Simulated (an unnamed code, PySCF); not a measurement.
Caution: the restricted solution is unstable towards spin-unrestricted or complex orbitals, so a lower solution exists and this singlet may not be the ground state. This singlet is an excited state, 0.32 eV above the relaxed triplet at the level frozen-core CCSD(T)/6-31g // B3LYP-D3(BJ)/def2-TZVP (unnamed code).

B3LYP has the VWN-RPA correlation part, as in Gaussian. 

**C₅H₅, SMILES `C1=C[CH+]C=C1` (excited singlet) (charge 1, multiplicity 1)**

Level of theory: B3LYP-D3(BJ)/def2-TZVP (PySCF).

```
Item                                    Value
-------------  ------------------------------
HOMO                                -12.84 eV
HOMO–LUMO gap                         2.02 eV
LUMO                                -10.82 eV
total energy                     -193.2335 Ha
cost           around 40 core-seconds (rough)
```

Bond lengths (Å): C1–C2 1.342, C1–C5 1.571, C1–H6 1.081, C2–C3 1.445, C2–H7 1.077, C3–C4 1.445, C3–H8 1.086, C4–C5 1.342, C4–H9 1.077, C5–H10 1.081. Angles (°): C2–C1–C5 107.8, C2–C1–H6 128.4, C5–C1–H6 123.8, C1–C2–C3 106.3, C1–C2–H7 128.4, C3–C2–H7 125.4, C2–C3–C4 111.8, C2–C3–H8 124.1, C4–C3–H8 124.1, C3–C4–C5 106.3, C3–C4–H9 125.4, C5–C4–H9 128.4, C1–C5–C4 107.8, C1–C5–H10 123.8, C4–C5–H10 128.4.
Charge +1, spin multiplicity 1.
